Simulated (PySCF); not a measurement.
# Np⁹²⁺: ionisation energy

Np⁹²⁺ 1s1 (2S) → Np⁹³⁺ (bare nucleus), as a difference of total energies. All numbers are calculated (PySCF 2.14, scalar relativity by spin-free X2C-1e, in an uncontracted even-tempered set (18 s from 340 bohr⁻², ratio 2; 7 p from 520 bohr⁻², ratio 2.2; 4 d from 1500 bohr⁻², ratio 2.2; 4 f from 2300 bohr⁻², ratio 2.2; 3 g from 3500 bohr⁻², ratio 2.2; 2 h from 5200 bohr⁻², ratio 2.2)). The calculations carry no spin-orbit coupling.

| method | ionisation energy (eV) | difference from reference (eV) |
| --- | --- | --- |
| UHF | 135480.0 | +278.0 |
| LDA | 135352.5 | +150.5 |
| PBE | 135510.5 | +308.5 |
| PBE0 | 135502.9 | +300.9 |
| r2SCAN | 135506.1 | +304.1 |
| PW91 | 135513.8 | +311.8 |
| M06-2X | 135526.3 | +324.3 |

Reference: 135202 ± 4 eV (theoretical estimate listed by NIST; NIST Atomic Spectra Database, ionization energies).

For one electron Hartree-Fock is exact for this Hamiltonian up to the basis; QED and nuclear recoil make up the gap, and the density functionals add self-interaction.
